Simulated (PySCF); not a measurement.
H$_{4}$Al$_{2}$Br$_{2}$, singlet, at a GFN2-xTB geometry (such geometries of metal compounds can be far from the true shape). Base run: WB97X/6-31G (PySCF).

Geometry (Å):
```xyz
8

Al     1.6423     0.0103     0.0040
Al    -1.6422    -0.0104    -0.0142
Br    -0.0113     1.7917     0.0003
H      2.3093     0.0161     1.3849
H      2.3113     0.0130    -1.3762
Br     0.0113    -1.7917     0.0044
H     -2.3246    -0.0131     1.3592
H     -2.2959    -0.0160    -1.4017
```
All else is at PySCF's defaults.
Base energy -5634.88571 Eh.

Each row names what was changed in the base input (with any setting that the change needs).

```tsv
change	ΔE vs base (µEh)	grid points	electrons on the grid
base	0.0	118440	99.99998
grids.atom_grid = (75, 302)	-98.0	112800	99.99998
grids.atom_grid = (99, 590)	-18.5	248976	100.00000
grids.level = 1	237	37256	100.00009
grids.atom_grid = (150, 974)	-13.3	622152	100.00000
grids.level = 5	-22.6	269728	100.00000
small_rho_cutoff = 0	0.0	118440	99.99998
grids.level = 2	-119	71416	99.99998
grids.level = 4	-35.9	180584	100.00000
grids.prune = off	0.2	207960	99.99998
grids.atom_grid = (30, 110)	-6491	19632	99.99706
```
